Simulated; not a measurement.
Values are calculated unless marked as measured or tabulated.
Pa5+, 86 electrons, occupied as [Rn]. Level of theory: scalar-relativistic Kohn-Sham, LDA (Slater exchange, Perdew-Wang correlation), spin-polarised, spherical densities, finite nucleus; Fermi nuclear charge, rms radius 5.6995 fm (a radial shooting solver on a logarithmic mesh with Libxc functionals).

Normalised radial functions P(r) = r R(r), r in bohr:

```
   r/bohr * 5p (the largest magnitude, 1.22, reaches the edge; | marks zero)
0.0005501                             *
0.0008542                             *
 0.001316                             *
 0.002043                             *
 0.003172                             |*
 0.004886                             |*
 0.007587                             |  *
  0.01178                             |    *
  0.01815                             |      *
  0.02817                             |        *
  0.04375                             |     *
  0.06738                          *  |
   0.1046                 *           |
   0.1625                          *  |
   0.2502                             |               *
   0.3885                             |   *
   0.6033  *                          |
   0.9293     *                       |
    1.443                       *     |
     2.24                             *
    3.451                             *
    5.358                             *
```

5p: eigenvalue -252.32 eV, 3 radial nodes at r = 0.0606, 0.173, 0.412 bohr, <r> = 0.765 bohr, 90 % of the charge inside 1.09 bohr.

Cost: the run behind this took 0.36 s of wall time on one thread (processor not recorded).
